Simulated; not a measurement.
Program: an electronic-structure code. Geometries: PBE0-D4/def2-TZVP. ΔE: electronic, gas phase. CCSD(T)/CBS adds triple-zeta CCSD(T) − MP2 to the extrapolated MP2 energy (def2 sets, frozen cores). DFT in def2-TZVPP. One conformer a species, not always the lowest.

Consider the substitution at a C–Si bond: `OC(F)[SiH2]S` + CH₃NH₂ → `CNC(O)F` + `[SiH3]S`.

`OC(F)[SiH2]S`:

Z-matrix (Å, degrees):
```
C
F 1 1.403
Si 1 1.914 2 106.5
O 1 1.370 2 110.3 3 -122.4
H 1 1.094 2 106.2 3 121.9
S 3 2.141 1 105.4 2 -75.6
H 3 1.482 1 111.1 2 46.5
H 3 1.482 1 110.5 2 170.8
H 4 0.969 1 108.5 2 79.1
H 6 1.345 3 93.7 1 66.2
```

CH₃NH₂:

Cartesian coordinates in Å:
```
C 0.259 0.059 -0.502
N -0.180 -0.325 0.829
H -0.317 0.869 -0.973
H 0.213 -0.810 -1.163
H 1.304 0.373 -0.462
H -1.144 -0.630 0.812
H -0.135 0.465 1.460
```

`CNC(O)F`:

```xyz
11

C     0.176   -0.233    1.302
N    -0.556   -0.459    0.066
C     0.024    0.065   -1.108
O     0.040    1.448   -1.103
F     1.350   -0.292   -1.267
H     1.137   -0.757    1.341
H     0.370    0.833    1.418
H    -0.440   -0.558    2.142
H    -0.790   -1.434   -0.062
H    -0.503   -0.345   -1.980
H    -0.807    1.733   -0.749
```

`[SiH3]S`:

Cartesian coordinates in Å:
```
Si -0.417 0.311 0.090
S 0.801 -1.080 -0.981
H -0.843 -0.234 1.405
H -1.600 0.526 -0.776
H 0.289 1.598 0.312
H 1.769 -1.121 -0.050
```

CCSD(T)/CBS gives -2.8 kJ/mol.

Q: Another level gave -8.9 kJ/mol. Which?
A. PBE0-D4/def2-TZVPP
B. SCS-MP2/def2-TZVPP
C. PBE-D4/def2-TZVPP
D. HF/def2-TZVPP

A: B. SCS-MP2/def2-TZVPP -8.9, PBE0-D4 -2.1, PBE-D4 5.6, HF/def2-TZVPP -24.7 kJ/mol.

Largest T1 diagnostic among the species: 0.012.

The D4 term adds +3.3 kJ/mol with B3LYP and +1.9 kJ/mol with PBE0; it sums over pairs of atoms, weighted by their polarisabilities, and B3LYP, whose exchange is more repulsive, gets the larger term. In def2-TZVPP, CCSD(T) changes the Hartree–Fock value by +16.5 kJ/mol (the triples alone add +2.4 kJ/mol) and MP2 changes it by +18.1 kJ/mol. From PBE to PBE0 (25 % exact exchange), in def2-TZVPP and without D4, ΔE moves by −7.7 kJ/mol.

B3LYP here is the variant with VWN-RPA as its local correlation; programs differ in this.

CCSD(T)/CBS has its own doubt, a few kJ/mol and more with outer-core shells, so smaller differences from it don't rank the levels.

Wall-clock times of runs on species here (6 to 11 atoms): PBE-D4/def2-TZVPP single point (4 runs), 1.1 to 2 s each on 2 to 4 threads; PBE0-D4/def2-TZVPP single point (4 runs), 1.1 to 2.5 s each on 2 to 4 threads; PBE0-D4/def2-TZVP relaxation (4 runs), 4.4 to 30 s each on 2 to 4 threads; PBE0-D4/def2-TZVP vibrational analysis (2 runs), 25 to 28 s each on 2 threads; CCSD(T)/def2-TZVPP single point (4 runs), 7 s to 2.1 min each on 2 to 4 threads. The processor was Arm Neoverse V2 (where recorded). Some hosts were shared with other jobs. The program was a development build.
